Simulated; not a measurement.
Species: the krypton ion Kr4+. Configuration: [Ar] 3d10 4s2 4d2 (not the ground configuration). Method: scalar-relativistic Kohn-Sham, r2SCAN, spin-polarised, spherical densities, finite nucleus; open shells are filled with parallel spins first; meta-GGA in the generalised Kohn-Sham scheme; Fermi nuclear charge, rms radius 4.1884 fm; computed with a radial shooting solver on a logarithmic mesh with Libxc functionals.

Radial electron density D(r) = 4 pi r^2 rho(r):

```
   r/bohr * D(r) (the largest magnitude, 53.4, reaches the edge; | marks zero)
 0.003129 |   *
 0.004074 |     *
 0.005348 |        *
 0.007019 |             *
  0.00914 |                   *
    0.012 |                          *
  0.01575 |                                  *
   0.0205 |                                         *
  0.02691 |                                             *
  0.03505 |                                            *
    0.046 |                                        *
  0.06038 |                                     *
  0.07862 |                                         *
   0.1032 |                                                  *
   0.1355 |                                                      *
   0.1764 |                                              *
   0.2315 |                                 *
   0.3015 |                              *
   0.3957 |                                     *
   0.5194 |                                  *
   0.6763 |                    *
   0.8877 |        *
    1.156 |   *
    1.517 |  *
    1.991 | *
    2.593 |*
    3.404 *
    4.468 *
    5.818 *
```

D(r) has 3 maxima, at r = 0.0292, 0.130, 0.432 bohr, and minima at 0.0604, 0.274 bohr, inside which lie 2.07, 11.03 electrons.

Run time: the calculation behind this took 0.2 s (wall time) on one thread of Arm Neoverse N1. The host was shared, so the time is rough.
